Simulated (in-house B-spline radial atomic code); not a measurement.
**Binding energies in the actinium ion Ac⁵⁺**

NIST's tabulated ground configuration is [Xe] 4f14 5d10 6s2 6p4; each binding energy is the energy of the ion with one electron taken from that subshell, relaxed, less that of the parent. Method: Dirac-Hartree-Fock, average of configuration, Fermi nucleus of rms radius 5.66974 fm. Calculated with an all-electron radial atomic-structure program (B-spline basis). Energies include first-order Breit, QED and recoil terms.

```json
{"subshell": "1s", "X-ray name": "K", "binding energy (eV)": "106812", "-ε (eV)": "107566.1", "relaxation (eV)": "99.2"}
{"subshell": "2s", "X-ray name": "L1", "binding energy (eV)": "19912", "-ε (eV)": "20059.3", "relaxation (eV)": "58.4"}
{"subshell": "3d3/2", "X-ray name": "M4", "binding energy (eV)": "3431.1", "-ε (eV)": "3471.8", "relaxation (eV)": "33.9"}
{"subshell": "3d5/2", "X-ray name": "M5", "binding energy (eV)": "3280.6", "-ε (eV)": "3318.1", "relaxation (eV)": "32.9"}
{"subshell": "4s", "X-ray name": "N1", "binding energy (eV)": "1335.3", "-ε (eV)": "1352.9", "relaxation (eV)": "13.2"}
{"subshell": "4d3/2", "X-ray name": "N4", "binding energy (eV)": "740", "-ε (eV)": "752.8", "relaxation (eV)": "11.9"}
{"subshell": "4d5/2", "X-ray name": "N5", "binding energy (eV)": "704.5", "-ε (eV)": "716.3", "relaxation (eV)": "11.4"}
{"subshell": "4f5/2", "X-ray name": "N6", "binding energy (eV)": "375.8", "-ε (eV)": "387.5", "relaxation (eV)": "12.0"}
{"subshell": "4f7/2", "X-ray name": "N7", "binding energy (eV)": "367.2", "-ε (eV)": "378.4", "relaxation (eV)": "11.8"}
{"subshell": "5s", "X-ray name": "O1", "binding energy (eV)": "337.1", "-ε (eV)": "341.9", "relaxation (eV)": "3.9"}
{"subshell": "5d3/2", "X-ray name": "O4", "binding energy (eV)": "142.1", "-ε (eV)": "144.7", "relaxation (eV)": "2.6"}
{"subshell": "5d5/2", "X-ray name": "O5", "binding energy (eV)": "135.9", "-ε (eV)": "138.2", "relaxation (eV)": "2.4"}
{"subshell": "6s", "X-ray name": "P1", "binding energy (eV)": "93.47", "-ε (eV)": "94.20", "relaxation (eV)": "0.54"}
{"subshell": "6p", "X-ray name": "-", "binding energy (eV)": "69.65", "-ε (eV)": "70.10", "relaxation (eV)": "0.39"}
```

Relaxation = -ε minus the binding energy without Breit, QED and recoil terms.

Emission lines follow as differences of binding energies, with λ = 12398.42 eV·Å / E:

```
 line          holes  energy (eV)  wavelength (Å)
M5-N7  3d5/2 → 4f7/2       2913.4          4.2557
M4-N6  3d3/2 → 4f5/2       3055.3           4.058
```

Task: What does it cost to remove two 1s electrons?

Result: 215530 eV, which is 1907 eV more than the two single binding energies together.

Task: What does it cost to remove two 3d5/2 electrons?

Result: 6660.3 eV, which is 99.01 eV more than the two single binding energies together.

Task: What does it cost to remove both a 4f7/2 and a 4f5/2 electron?

Result: 784.77 eV, which is 41.85 eV more than the two single binding energies together.

Time and hardware: 36 timed runs behind this took 1.5 to 1.9 s of wall time each (median 1.6 s), on one thread (processor not recorded).
